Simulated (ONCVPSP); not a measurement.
**Scattering properties, ONCV potential for U (Z = 92)**

- Element: U (Z = 92)
- Generator: ONCVPSP 4.0.1
- Type: optimised norm-conserving Vanderbilt (ONCV)
- Functional: PBE
- Relativity: scalar-relativistic
- Frozen core: [Xe] 4f14 5d10
- Valence charge: 14
- Reference configuration: 5f2 6s2 6p6 6d2 7s2
- Partial waves: 6s+7s: rc 2.65 bohr, ncon 4, nbas 7, qcut 5.1 1/bohr, 2 projectors; 6p: rc 2.80 bohr, ncon 4, nbas 8, qcut 6.2 1/bohr, 3 projectors, debl 3.2 Ha; 6d: rc 3.60 bohr, ncon 4, nbas 8, qcut 4.5 1/bohr, 2 projectors, debl 3.2 Ha; 5f: rc 1.50 bohr, ncon 4, nbas 8, qcut 9.4 1/bohr, 2 projectors, debl 2 Ha
- Local potential: polynomial inside 1.40 bohr (lpopt 5, dvloc0 3 Ha)
- Core correction: Teter function, fcfact 6, rcfact 1.35

The phase is arctan(r·R′/R) of the radial function R(r), unwrapped; energies in Ha, scanned from -3 to 5 Ha. A pole is an energy at which the radial function vanishes at the test radius. The pseudo phase is shifted by a multiple of π to meet the all-electron one at the reference energy, and phase errors are pseudo minus all-electron; the curves can meet again beyond the range given. Levels narrower than the energy grid can be missing from the lists of poles. Where the grid stepped over a known ghost or core level, its pole and its step of π were put in at the level’s energy.

Question: For each channel, where are the poles, and over which energies does the pseudopotential scatter like the atom?

Answer:

```
channel  radius (bohr)  reference energy (Ha)  poles, all-electron       poles, pseudo  unbroken range about the reference energy with phases within 0.05 rad  phase error 1 Ha above the reference energy (rad)
      s           2.69                  -0.17          -1.78, 1.98  -1.78, -0.46, 1.98                                                            -0.5 to 3.7                                             +0.001
      p           2.84                  -0.93          -0.76, 2.57         -0.76, 2.57                                                        the whole range                                             -0.001
      d           3.65                  -0.11     0.09, 1.95, 4.87    0.09, 1.93, 4.55                                                              below 0.7                                             -0.043
      f           1.52                  -0.23                 1.13                1.13                                                        the whole range                                             +0.000
```

Note: ghosts flagged at negative energy: s at -12.6 eV; GHOST(+) flagged for p at 204.3 eV. A true bound ghost makes a file unfit for plane-wave use.

Phases in the p channel:

```json
{"E (Ha)": "-2.98", "all-electron": "1.379", "pseudo": "1.379"}
{"E (Ha)": "-2.54", "all-electron": "1.353", "pseudo": "1.353"}
{"E (Ha)": "-2.10", "all-electron": "1.309", "pseudo": "1.309"}
{"E (Ha)": "-1.66", "all-electron": "1.215", "pseudo": "1.215"}
{"E (Ha)": "-1.22", "all-electron": "0.660", "pseudo": "0.659"}
{"E (Ha)": "-0.78", "all-electron": "-1.555", "pseudo": "-1.555"}
{"E (Ha)": "-0.34", "all-electron": "-1.797", "pseudo": "-1.797"}
{"E (Ha)": "0.10", "all-electron": "-2.054", "pseudo": "-2.055"}
{"E (Ha)": "0.54", "all-electron": "-3.020", "pseudo": "-3.023"}
{"E (Ha)": "0.98", "all-electron": "-4.231", "pseudo": "-4.231"}
{"E (Ha)": "1.42", "all-electron": "-4.509", "pseudo": "-4.509"}
{"E (Ha)": "1.86", "all-electron": "-4.618", "pseudo": "-4.618"}
{"E (Ha)": "2.30", "all-electron": "-4.682", "pseudo": "-4.682"}
{"E (Ha)": "2.74", "all-electron": "-4.731", "pseudo": "-4.731"}
{"E (Ha)": "3.18", "all-electron": "-4.779", "pseudo": "-4.779"}
{"E (Ha)": "3.62", "all-electron": "-4.843", "pseudo": "-4.843"}
{"E (Ha)": "4.06", "all-electron": "-4.962", "pseudo": "-4.963"}
{"E (Ha)": "4.50", "all-electron": "-5.423", "pseudo": "-5.426"}
{"E (Ha)": "4.94", "all-electron": "-7.226", "pseudo": "-7.226"}
```

The phases are scanned on a grid, which can step over a narrow ghost, so a range of agreement may be shorter than given.

Run time: the ONCVPSP run behind this took 7.6 s (wall time) on one thread (processor not recorded).
